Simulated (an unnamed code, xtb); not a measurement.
One start, two levels: ZrF3Cl, start shape: square planar, trans Cl/F, F/F.

```xyz
5

Zr     0.0049    -0.0686     0.0630
Cl    -0.1467     2.0447    -1.8769
F     -2.2798     0.3459     0.6932
F      0.1319    -1.8387     1.6877
F      2.2896    -0.4832    -0.5672
```
Charge 0, spin multiplicity 1.

With GFN2-xTB as run in xtb the first stationary point (saddle of order 2, 132i, 57i cm⁻¹; C2v, square planar, trans Cl/F, F/F, probably held by the symmetry of the start) lies 429.2 kJ/mol below the start; after following the imaginary mode down by a further 146.3 kJ/mol, the intended bonds are there, in a shape that is tetrahedral; point group C3v.

Question: What does B3LYP (VWN5)/def2-TZVP with def2 ECPs, restricted in the unnamed code give from the same start?

Answer: The same connectivity: the first stationary point (saddle of order 1 or more (164i, 35i cm⁻¹; values under 40i may be noise); C2v, square planar, trans Cl/F, F/F, probably held by the symmetry of the start) lies 580.7 kJ/mol below the start; after following the imaginary mode down by a further 204.5 kJ/mol, the intended bonds are there, in a shape that is tetrahedral; point group C3v.
Bond lengths (Å): Zr1–Cl2 2.357, Zr1–F3 1.901, Zr1–F4 1.901, Zr1–F5 1.901; angles (°): Cl2–Zr1–F3 110.0, Cl2–Zr1–F4 110.0, Cl2–Zr1–F5 110.0, F3–Zr1–F4 109.0, F3–Zr1–F5 109.0, F4–Zr1–F5 109.0.  Bonds are judged by distance (1.2 times the sum of covalent radii, 1.32 for bridging hydrogen, 1.5 where pieces are held stiffly; atoms across a flat four-ring of two O, N, S or halogen bridges, and doubly bridged s-block atoms, are not joined).
